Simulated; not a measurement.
Species: the bismuth ion Bi4+. Configuration: [Kr] 4d10 4f14 5s2 5p5.75 5d10 6s1 5f0.25 (fractional occupations, a model configuration). Calculated with a radial shooting solver on a logarithmic mesh with Libxc functionals: Dirac Kohn-Sham, PBEsol, spin-unpolarised, spherical densities, point nucleus; open shells fill j = l - 1/2 first.

X-ray form factor f0, the Fourier transform of the density (f0(0) = 79):

sin(theta)/lambda (1/angstrom),f0 (electrons)
0.05,78.323
0.1,76.412
0.15,73.564
0.2,70.124
0.25,66.402
0.3,62.642
0.4,55.607
0.5,49.608
0.6,44.632
0.8,36.860
1,30.805
1.25,24.816
1.5,20.447
2,15.524

Cost: the run behind this took 0.26 s of wall time on one thread of Arm Neoverse N1. The host was shared with other jobs, which can slow a run.
